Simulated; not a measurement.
Species: the nobelium ion No93+. Configuration: [He] 2s2 2p5.

Calculated with a radial shooting solver on a logarithmic mesh with Libxc functionals: non-relativistic Kohn-Sham, LB94 model potential, spin-polarised, spherical densities, point nucleus; open shells are filled with parallel spins first (spin-orbit coupling, left out, can overturn this in heavy ions); relativity is left out, which matters for an element this heavy.

Energy parts (eV):
| part | energy |
|---|---|
| kinetic | 511336.52 |
| electron-nucleus | -1041852.14 |
| Hartree | 23450.01 |
(The LB94 potential has no energy functional, so no total or exchange-correlation energy is given.)

Orbitals (lengths in bohr, moments of r in powers of bohr; <r^-3> diverges for s and p1/2; r(max) is where P^2 peaks):
orbital,occ.,eigenvalue (eV),<r^2>,r(max),<r^-3>,<r>
1s down,1,-135189.2,0.0002920,0.009837,-,0.01479
1s up,1,-135185.1,0.0002921,0.009837,-,0.01479
2s up,1,-31811.16,0.004298,0.05257,-,0.06067
2s down,1,-31780.53,0.004301,0.05258,-,0.06069
2p up,3,-31354.31,0.003129,0.04053,40390,0.05099
2p down,2,-31322.68,0.003131,0.04053,40400,0.05100
3s up,0,-13836.92,0.02188,0.1338,-,0.1388
3s down,0,-13827.46,0.02190,0.1338,-,0.1388
3p up,0,-13686.58,0.01938,0.1240,11510,0.1297
3p down,0,-13676.95,0.01940,0.1241,11510,0.1298

The highest occupied level is 2p down at -31323 eV. The electron density at the nucleus is 7.479e+05 e/bohr^3. Summed over all electrons, <r^2> = 0.02483 bohr^2, which gives a Langevin (diamagnetic) susceptibility term of -0.0197 x 10^-6 cm^3/mol. The spin density at the nucleus is 5.62 e/bohr^3 (1s -33.44, 2s 39.06). Spin moment in Bohr magnetons: 1. For comparison, the ionisation energy in NIST's Atomic Spectra Database is 32200 eV (theoretical). In exact Kohn-Sham theory the highest level is minus the ionisation energy, but local and semilocal functionals leave it too shallow, through self-interaction and a potential that decays too fast; potentials with the right tail come closer.

The calculation behind this needed 0.08 s on one thread (processor not recorded).
